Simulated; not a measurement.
Someone proposes this structure and relaxes it. F3Si (intended: SMILES F[Si](F)F), every atom displaced at random, sigma 0.30 A.

```xyz
4

F      1.4420     0.1426    -0.5788
Si    -0.1223    -0.2205     0.9055
F     -0.5998     1.1239    -0.3906
F     -0.7198    -1.0459     0.0639
```
Charge 0, spin multiplicity 2.

Level of theory: PBE/def2-TZVP, unrestricted as run.

After 8 energy evaluations the energy has fallen by 650.6 kJ/mol and the intended bonds are there. Against the start: Newly counted as bonds: F1–Si2 (2.19 → 1.60 Å). The end point (C3v): minimum.

Final geometry:
```xyz
4

F      1.4651    -0.0386    -0.3376
Si     0.0568     0.0561     0.4211
F     -0.7661     1.2765    -0.2125
F     -0.7558    -1.2939     0.1290
```

At the end point <S²> = 0.75. Bonds are judged by distance (1.2 times the sum of covalent radii, 1.32 for bridging hydrogen, 1.5 where pieces are held stiffly; atoms across a flat four-ring of two O, N, S or halogen bridges, and doubly bridged s-block atoms, are not joined).
